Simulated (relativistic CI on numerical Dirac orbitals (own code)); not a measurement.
## Electric-dipole lines of Pa⁵¹⁺

These numbers are calculated, not measured: Dirac-Coulomb-Breit CI, orbitals from a KLI potential per configuration, model QED (radiative potential, 1s self-energy scaled to tabulated hydrogen-like ionisation energies), unscaled Slater integrals (own radial code, finite nucleus).

CI space (outside the closed core [Ar] 3d10): 4s2 4p6 4d4, 4s2 4p6 4d3 4f, 4s2 4p5 4d5, 4s2 4p5 4d4 4f, 4s 4p6 4d5, 4s 4p6 4d4 4f, 4s2 4p6 4d3 5s, 4s2 4p6 4d2 4f 5s, 4s2 4p6 4d3 5p, 4s2 4p6 4d3 5d, 4s2 4p5 4d4 5s, 4p6 4d5 4f, 4s2 4p6 4d3 5f, 4s 4p6 4d3 4f 5s, 4s2 4p6 4d2 5s 5p, 4s2 4p6 4d3 6s, 4s2 4p6 4d3 6p, 4p6 4d5 5p, 4p6 4d6, 4p5 4d7, 4p5 4d6 4f, 4s2 4p6 4d2 5s2, 4s2 4p6 4d 4f 5s2, 4s2 4p5 4d2 4f 5s2, 4s 4p6 4d2 4f 5s2. Double excitations out of closed p, d and f shells are left out; levels of such configurations are missing from the list, as are those of other unlisted configurations, and high levels can miss mixing partners. These lack a partner that the ground configuration has and come out too high: 4s2 4p5 4d4 5s.

```
λ vac (Å)                  Lower                       Upper   A (s⁻¹)  log gf  S velocity/length
   23.152   4s2 4p6 4d4 3F_4 [3]     4s2 4p5 4d5 3D°_3 [393]  8.17e+12    0.66               0.89
   23.400   4s2 4p6 4d4 5D_2 [4]     4s2 4p5 4d5 3P°_2 [389]  5.07e+12    0.32               0.85
   33.643   4s2 4p6 4d4 3P_0 [1]   4s2 4p6 4d3 4f 3D°_1 [80]  5.89e+12    0.48               0.82
   33.677   4s2 4p6 4d4 5D_1 [2]  4s2 4p6 4d3 4f 3D°_2 [176]  2.67e+12    0.36               0.83
   33.715   4s2 4p6 4d4 3F_3 [5]  4s2 4p6 4d3 4f 3G°_3 [197]  1.79e+12    0.33               0.83
   33.774   4s2 4p6 4d4 5D_1 [2]  4s2 4p6 4d3 4f 3D°_1 [173]  4.72e+12    0.38               0.82
   33.809   4s2 4p6 4d4 5D_2 [4]  4s2 4p6 4d3 4f 3F°_2 [191]  2.33e+12    0.30               0.82
   33.874   4s2 4p6 4d4 5D_2 [6]     4s2 4p5 4d5 5P°_1 [289]  4.67e+12    0.38               0.82
   33.915   4s2 4p6 4d4 3F_4 [3]  4s2 4p6 4d3 4f 3G°_5 [184]  4.67e+12    0.95               0.88
   33.921   4s2 4p6 4d4 3H_4 [8]  4s2 4p6 4d3 4f 5F°_4 [292]  2.40e+12    0.57               0.82
   33.946   4s2 4p6 4d4 5D_2 [4]  4s2 4p6 4d3 4f 3P°_1 [186]  4.90e+12    0.40               0.81
   33.946   4s2 4p6 4d4 3H_4 [8]  4s2 4p6 4d3 4f 3G°_5 [291]  1.63e+12    0.49               0.89
   33.955   4s2 4p6 4d4 3F_3 [5]     4s2 4p5 4d5 3F°_4 [190]  1.39e+12    0.33               0.83
   34.021  4s2 4p6 4d4 3H_5 [10]  4s2 4p6 4d3 4f 3I°_6 [298]  3.16e+12    0.85               0.90
   34.051   4s2 4p6 4d4 3F_4 [3]  4s2 4p6 4d3 4f 3F°_4 [183]  3.72e+12    0.76               0.80
   34.192  4s2 4p6 4d4 1I_6 [11]  4s2 4p6 4d3 4f 3I°_6 [298]  1.73e+12    0.60               0.83
   34.195  4s2 4p6 4d4 1I_6 [11]  4s2 4p6 4d3 4f 1K°_7 [297]  3.84e+12    1.00               0.93
   34.227  4s2 4p6 4d4 3H_5 [10]  4s2 4p6 4d3 4f 3G°_5 [291]  1.81e+12    0.54               0.81
   34.316  4s2 4p6 4d4 3G_4 [14]  4s2 4p6 4d3 4f 3H°_5 [303]  2.79e+12    0.73               0.87
   35.298  4s2 4p6 4d4 3H_6 [24]  4s2 4p6 4d3 4f 3I°_7 [354]  3.18e+12    0.95               0.95
```

Terms are leading LS components. Brackets give the number of a level in order of energy, since labels repeat. The list gives strong lines, with weight on those to low levels, among the lowest 400 of 8791 levels, so that lines to higher ones, which can be the strongest, are missing. Levels whose partners in the same complex of configurations lie outside the list can be far off, and so can their lines. Rates are taken at the computed energies, electric ones in the length gauge. A velocity-to-length ratio far from 1 marks an uncertain rate.

At this charge energies of transitions that change n are usually good to better than 1 %, and those within a shell (Δn = 0) to a few per cent.

LS names give the leading component of a level, which can be under half, so a name can repeat, a term be missing and a line seem to break the LS rules.

Cost: the run behind this took 21 s of wall time on one thread of Arm Neoverse N1. The host was shared with other jobs, which can slow a run.
